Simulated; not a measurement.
Values are calculated unless marked as measured or tabulated.
Ra LXV, configuration [Ar] 3d6 (the NIST ground configuration).

Code: a radial shooting solver on a logarithmic mesh with Libxc functionals. Model: non-relativistic Kohn-Sham, TPSS, spin-polarised, spherical densities, point nucleus; open shells are filled with parallel spins first (spin-orbit coupling, left out, can overturn this in heavy ions); meta-GGA in the generalised Kohn-Sham scheme; relativity is left out, which matters for an element this heavy.

Energy parts (eV):
total: -519591.95
kinetic: 519556.78
electron-nucleus: -1101292.00
Hartree: 68651.62
exchange-correlation: -6508.35

Orbitals (lengths in bohr, moments of r in powers of bohr):
orbital,occ.,eigenvalue (eV),<1/r>,<r^2>,<r^4>
1s down,1,-96039.88,87.47,0.0003944,3.917e-07
1s up,1,-96039.88,87.47,0.0003944,3.917e-07
2s up,1,-20038.38,20.80,0.006014,0.00006019
2s down,1,-20013.42,20.82,0.006005,0.00006003
2p up,3,-19526.71,20.81,0.004420,0.00003735
2p down,3,-19508.53,20.83,0.004412,0.00003721
3s up,1,-7778.927,8.546,0.03369,0.001648
3s down,1,-7756.202,8.522,0.03379,0.001658
3p up,3,-7556.430,8.499,0.03050,0.001404
3p down,3,-7530.511,8.474,0.03062,0.001415
3d up,5,-7174.416,8.406,0.02270,0.0008546
3d down,1,-7139.346,8.390,0.02282,0.0008644
4s up,0,-4090.009,4.536,0.1169,0.01863
4s down,0,-4082.144,4.526,0.1172,0.01875
4p up,0,-3990.056,4.501,0.1128,0.01762
4p down,0,-3981.326,4.491,0.1132,0.01775

The highest occupied level is 3d down at -7139.3 eV. Virial ratio -V/T = 2.00007.

Time and hardware: the calculation behind this took 0.1 s (wall time) on one thread (processor not recorded).
